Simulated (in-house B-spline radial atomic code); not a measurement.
Atomic self-consistent-field run: Ag VII (Ag6+). Computed with a B-spline radial code for spherical atoms: scalar-relativistic (X2C) r2SCAN0, spin-polarised, spherical fractional occupations, Fermi nucleus of rms radius 4.5454 fm.

Command:
```bash
python run_scf.py task.json out
```
Settings (nuclear radius in fm, mass in u):
```
Z                47
configuration    [Kr] 4d5
hamiltonian      x2c
method           r2scan0
spin_polarised   True
nucleus          fermi
rms_radius       4.5454
atomic_mass      106.90509
speed_of_light   137.035999084
```

Output (hartree, bohr):
```
 radial grid: 66 intervals, B-splines of order 8, outer radius 15.5224 bohr

 iter        energy (Eh)    residual
    1       -5305.719572    9.55e-02
    2       -5305.728362    2.40e-03
    3       -5305.728370    1.24e-03
    4       -5305.728372    6.52e-04
    5       -5305.728373    3.57e-05
    6       -5305.728373    6.86e-06
    7       -5305.728373    6.10e-07
    8       -5305.728373    2.18e-07

 total energy                     -5305.72837
 kinetic                            5553.4570
 electron-nucleus                 -12720.1667
 Hartree                            2008.5675
 exact exchange                      -36.3427
 exchange-correlation               -111.2435

 orbital      occ     eigenvalue          <r>       <r^2>       <1/r>       r_max
 1s up      1.000      -937.5930    0.0305644  0.00127362     51.4274     0.01951
 1s down    1.000      -937.5937    0.0305643  0.00127361     51.4274     0.01951
 2s up      1.000      -142.4482     0.134367   0.0213556     11.6257      0.1138
 2s down    1.000      -142.3742     0.134337   0.0213466      11.629      0.1138
 2p up      3.000      -128.0695     0.117465   0.0168683     10.8873     0.09092
 2p down    3.000      -128.0094     0.117428   0.0168572     10.8903      0.0909
 3s up      1.000       -29.6154     0.366966    0.154205     4.04395      0.3319
 3s down    1.000       -29.5924     0.366928    0.154098     4.04161      0.3321
 3p up      3.000       -24.8325     0.366236    0.155875     3.78623      0.3252
 3p down    3.000       -24.8013     0.366129    0.155674     3.78436      0.3255
 3d up      5.000       -17.2985     0.344862    0.141624     3.53752      0.2738
 3d down    5.000       -17.2301     0.345104    0.141704     3.53346      0.2744
 4s up      1.000        -7.3709     0.892101     0.89634     1.55411      0.8179
 4s down    1.000        -7.0881     0.888683    0.890589     1.56459      0.8131
 4p up      3.000        -5.9122     0.956403     1.03696     1.41321      0.8648
 4p down    3.000        -5.5972     0.954254       1.034     1.41988        0.86
 4d up      5.000        -3.7085      1.11239      1.4257     1.17578      0.9665
```

Cost of the run: 0.62 s on 1 thread of Intel(R) Xeon(R) Platinum 8375C CPU @ 2.90GHz (shared host).

One-electron X2C: radii and densities carry no picture-change correction, so inner-shell <1/r> comes out high (for 1s by about 2 % at Z = 33, 5 % at 54, 10 % at 75, 30 % at 118) and <r> low.
